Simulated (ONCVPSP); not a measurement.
# Zn (Z = 30): ONCV pseudisation with PBEsol, scalar-relativistic reference atom.

| Property | Result |
| --- | --- |
| Element | zinc (Zn) |
| Generator | ONCVPSP 4.0.1 |
| Type | optimised norm-conserving Vanderbilt (ONCV) |
| Functional | PBEsol |
| Relativity | scalar-relativistic |
| Frozen core | [Ar] |
| Valence charge | 12 |
| Reference configuration | 3d10 4s2 |
| Partial waves | 4s: rc 1.55 bohr, ncon 4, nbas 9, qcut 4.9 1/bohr, 2 projectors, debl 3.1 Ha; p scattering state at 0.03 Ha: rc 1.20 bohr, ncon 4, nbas 7, qcut 6 1/bohr, 2 projectors, debl 0.8 Ha; 3d: rc 1.45 bohr, ncon 4, nbas 8, qcut 10.3 1/bohr, 2 projectors, debl 2.9 Ha |
| Local potential | polynomial inside 1.00 bohr (lpopt 5, dvloc0 2 Ha) |
| Core correction | Teter function, fcfact 3.25, rcfact 1.8 |

All-electron outer shells of the reference configuration (PBEsol, scalar-relativistic, ld1.x):

```
shell  level (eV)  outermost node (bohr)  outermost maximum (bohr)
   3p      -83.26                   0.25                      0.59
   3d      -10.17                      –                      0.56
   4s       -6.00                   0.85                      2.09
```

Does the generator finish with these settings?

No. ONCVPSP 4.0.1 stopped with "optimize: ERROR ps0norm > uunorm, code will stop": the continuity conditions at rc already need more norm inside rc than the all-electron wave has, so norm conservation cannot be met. It happened in the s channel.

The ONCVPSP run behind this lasted 0.32 s of wall time on one thread (processor not recorded).
